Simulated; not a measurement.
Zr(Me)4 (C4H12Zr), SMILES [CH3][Zr]([CH3])([CH3])[CH3], multiplicity 1.

Geometry: PBE0-D3(BJ)/def2-SVP. The spin state was assumed, not searched. The def2 effective core potentials stand for the cores of Zr; spin–orbit coupling is left out.

Two levels are set side by side: PBE/def2-SVPD and PBE0/def2-SVPD. Energy differences of separate SCF runs at the same geometry; the states with an electron removed or added have multiplicity 2 and 2. Differences are taken from unrounded values.

```tsv
quantity	PBE0
vertical ionisation energy (eV)	9.12
vertical singlet–triplet gap (eV)	4.47
```

Problem. What does PBE give, and how far is it from PBE0? (The exact figures need the calculation; the answer reports its results.)

Solution. 
```tsv
quantity	PBE	PBE minus PBE0
vertical ionisation energy (eV)	8.70	-0.42
vertical singlet–triplet gap (eV)	4.14	-0.33
```
